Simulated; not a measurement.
Reactions of CH5FO2Si, SMILES `CO[SiH](O)F`.

Program: an electronic-structure code. Geometries: PBE0-D4/def2-TZVP. ΔE: electronic, gas phase. CCSD(T)/CBS is the MP2 limit (def2-TZVPP, def2-QZVPP) plus CCSD(T) − MP2 in def2-TZVPP, frozen cores. This one scheme is used for every species, atoms too. No spin–orbit coupling; open shells (•) take unrestricted orbitals. Elements past krypton have def2 core potentials. For Te outer-core shells are correlated without core-valence functions, so the limit isn't a true one: a few kJ/mol of doubt a bond, and 10 to 20 or more in all where bonds break to atoms. One conformer a species, not always the lowest.

(1) Order these by ΔE at CCSD(T)/CBS, lowest first. (Estimate.)
A. `CO[SiH](O)F` → `OC[SiH](O)F`
B. `CO[SiH](O)F` → `[CH2]` (triplet) + `O[SiH](O)F`
C. `CO[SiH](O)F` + H• → `CO[Si](O)F`• + H₂
D. `CO[SiH](O)F` + `[OH]`• → `CO[Si](O)F`• + H₂O
E. `CO[SiH](O)F` + H₂Te → `O[SiH](F)[TeH]` + CH₃OH
F. `CO[SiH](O)F` + `S[SiH2]Cl` → `CO[SiH](F)S[SiH2]Cl` + H₂O
G. `CO[SiH](O)F` → H• + `CO[Si](O)F`•
H. `CO[SiH](O)F` + silanol → `CO[SiH](O)O[SiH3]` + H–F

Largest T1 diagnostic: 0.014, for `CO[Si](O)F`•.

## Answers

(1) D (-0.96 eV), C (-0.24 eV), H (+0.23 eV), F (+0.47 eV), E (+0.66 eV), A (+1.35 eV), B (+3.92 eV), G (+4.53 eV).

Wall times of runs on species here: PBE0-D4/def2-TZVP vibrational analysis (14 runs), 0.15 s to 1.8 min each. They ran on 2 to 4 threads of AMD EPYC 7R13 or Arm Neoverse V2 (where recorded). Some shared hosts; development build.
